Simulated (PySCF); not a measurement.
ClH₄NO₂Si. Atoms are numbered in the order given.

```xyz
9

N      1.7907    -0.3043    -0.1573
Si     0.1232    -0.0229    -0.3382
O     -0.2374     1.3786    -1.1319
O     -0.6258    -1.2068    -1.2004
Cl    -0.6168     0.0676     1.5935
H      2.1316    -0.7294     0.6962
H      2.3545    -0.5584    -0.9605
H      0.1231     2.1847    -0.7510
H     -1.4781    -0.9697    -1.5792
```

Geometry optimised at PBE0-D3(BJ)/def2-SVP. The structure was generated by enumeration, and PubChem lists no compound with its InChIKey, so it may never have been made. One conformer was computed; it need not be the lowest.

Calculation: PySCF with PBE/def2-TZVP.

ESP charges are fitted to the potential on shells at 1.4 to 2.0 van der Waals radii. Atomic charges (e):

```csv
atom,Mulliken,Löwdin,ESP fit,meta-Löwdin
N1,-0.56,(withheld),-0.99,-0.74
Si2,0.62,(withheld),0.78,1.31
O3,-0.46,-0.09,-0.62,-0.74
O4,-0.46,-0.08,-0.60,-0.73
Cl5,-0.25,0.22,-0.22,-0.32
H6,0.24,(withheld),0.39,0.25
H7,0.24,(withheld),0.43,0.25
H8,0.32,0.18,0.41,0.36
H9,0.32,0.18,0.42,0.36
```

Q: Complete the blanks. (The exact figures need the calculation; the answer reports its results.)

A: 
- N1, Löwdin: -0.23
- Si2, Löwdin: -0.52
- H6, Löwdin: 0.16
- H7, Löwdin: 0.16

Q: Give the Mayer and Wiberg (Löwdin basis) orders of the bonds. (The exact figures need the calculation; the answer reports its results.)

A: 
```tsv
bond	Mayer	Wiberg
N1–Si2	1.23	1.56
Si2–O3	1.26	1.68
Si2–O4	1.27	1.70
Si2–Cl5	1.13	1.76
N1–H6	0.91	0.94
N1–H7	0.91	0.94
O3–H8	0.88	1.01
O4–H9	0.88	1.01
```
